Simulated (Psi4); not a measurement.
Intended: H3Ga, charge +1, doublet, geometry from GFN2-xTB (such geometries of metal compounds can be far from the true shape) (a state made from the parent by changing its charge; the spin is typed, not shown lowest), MN15/cc-pVDZ (Psi4).

The Psi4 input:
```
memory 2 GB

molecule {
1 2
Ga    0.00000000    0.00000000    0.00000000
H     0.70473237   -0.45461564    1.43946828
H    -0.32010954    1.60719813   -0.29972668
H    -0.38462283   -1.15258249
}

set basis cc-pvdz
set reference uks

energy('mn15')
print_variables()
```

What the program printed (banner, timings and long lists left out):

```
Traceback (most recent call last):
  File "psi4", line 375, in <module>
  File "<string>", line 15, in <module>
  File "site-packages/psi4/driver/molutil.py", line 285, in geometry
  File "site-packages/qcelemental/molparse/from_string.py", line 263, in from_string
  File "site-packages/qcelemental/molparse/from_string.py", line 237, in from_string
  File "site-packages/qcelemental/molparse/from_string.py", line 218, in parse_as_psi4_ish

qcelemental.exceptions.MoleculeFormatError: Unprocessable Molecule remnants under [psi4, xyz, xyz+, psi4+]:
H    -0.38462283   -1.15258249

Printing out the relevant lines from the Psithon --> Python processed input file:
    from psi4.driver.wrapper_database import database, db, DB_RGT, DB_RXN
    from psi4.driver.wrapper_autofrag import auto_fragments
    psi4_io = core.IOManager.shared_object()
    core.set_memory_bytes(2000000000)

--> geometry("""
    1 2
    Ga    0.00000000    0.00000000    0.00000000
    H     0.70473237   -0.45461564    1.43946828
    H    -0.32010954    1.60719813   -0.29972668
    H    -0.38462283   -1.15258249

!------------------------------------------------------------------!
!                                                                  !
!  Unprocessable Molecule remnants under [psi4, xyz, xyz+, psi4+]: !
! H    -0.38462283   -1.15258249                                   !
!                                                                  !
!------------------------------------------------------------------!
```

What went wrong, and how is it mended?

The z coordinate of atom 4 was lost. The program stops before any SCF cycle: `qcelemental.exceptions.MoleculeFormatError: Unprocessable Molecule remnants under [psi4, xyz, xyz+, psi4+]:`. Mend: give three coordinates.
```diff
-H    -0.38462283   -1.15258249
+  H    -0.38462283   -1.15258249   -1.13974160
 }
```
The mended run converges to -1926.24244 Eh.
